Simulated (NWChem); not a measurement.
|  | SMILES | formula | geometry optimised at |
|---|---|---|---|
| A | [SnH2]([F])[O]C | CH5FOSn | PBE0/def2-SVP |
| B | [OH2]->[Ag][Cl] | AgH2OCl | PBE0/def2-SVP |
| C | [Cl][SnH]([Cl])[OH] | SnH2OCl2 | PBE0/def2-SVP |
| D | C#C[Si](O)(O)Cl | C2H3ClO2Si | PBE0/def2-SVP |

Q: Rank by dipole moment, lowest first, as NWChem gives it at B3PW91/def2-SVP; def2 core potentials past Kr. Flexible species stand in one conformer each, which need not be the lowest.

A: C (0.97 D), D (1.33 D), A (2.40 D), B (8.62 D)
